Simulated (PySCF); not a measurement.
PySCF 2.14 output of an unrestricted r2SCAN calculation on a single atom or ion in cc-pVDZ-X2C (9s8p6d4f1g, 100 functions), with scalar relativity by spin-free X2C-1e:

```
SCF conv_tol = 1e-09
number electrons alpha = 52  beta = 47
    J. W. Furness, A. D. Kaplan, J. Ning, J. P. Perdew, and J. Sun.,  J. Phys. Chem. Lett. 11, 8208-8215 (2020)
    J. W. Furness, A. D. Kaplan, J. Ning, J. P. Perdew, and J. Sun.,  J. Phys. Chem. Lett. 11, 9248-9248 (2020)
    J. W. Furness, A. D. Kaplan, J. Ning, J. P. Perdew, and J. Sun.,  J. Phys. Chem. Lett. 11, 8208-8215 (2020)
    J. W. Furness, A. D. Kaplan, J. Ning, J. P. Perdew, and J. Sun.,  J. Phys. Chem. Lett. 11, 9248-9248 (2020)
cycle= 1 E= -33827.8419246197  delta_E= -0.0121  |g|= 0.208  |ddm|= 0.313
cycle= 2 E= -33827.818632169  delta_E= 0.0233  |g|= 0.426  |ddm|= 0.308
cycle= 3 E= -33827.8485280168  delta_E= -0.0299  |g|= 0.00874  |ddm|= 0.203
cycle= 4 E= -33827.8485405282  delta_E= -1.25e-05  |g|= 0.000594  |ddm|= 0.00595
cycle= 5 E= -33827.8485406817  delta_E= -1.53e-07  |g|= 0.000186  |ddm|= 0.0017
cycle= 6 E= -33827.8485407127  delta_E= -3.1e-08  |g|= 7.92e-05  |ddm|= 0.000851
cycle= 7 E= -33827.8485407208  delta_E= -8.06e-09  |g|= 1.74e-05  |ddm|= 0.000503
cycle= 8 E= -33827.8485407216  delta_E= -7.93e-10  |g|= 4.43e-06  |ddm|= 0.000132
converged SCF energy = -33827.8485407216  <S^2> = 8.7529687  2S+1 = 6.0009895
```

The run itself started from symmetry-adapted Hartree-Fock orbitals and held the occupation by maximum overlap, on a logarithmic radial grid, so the iterations belong to that start.

Problem. Which element, charge and spin multiplicity is this?

Solution. Es (einsteinium, neutral), multiplicity 6; the state was [Rn] 5f11 6d2, one real determinant (an excited configuration).

⟨L²⟩ = 46.08 against 90 for a pure M term, so this real determinant mixes terms. Spin-orbit coupling, absent here, splits the open shell strongly.
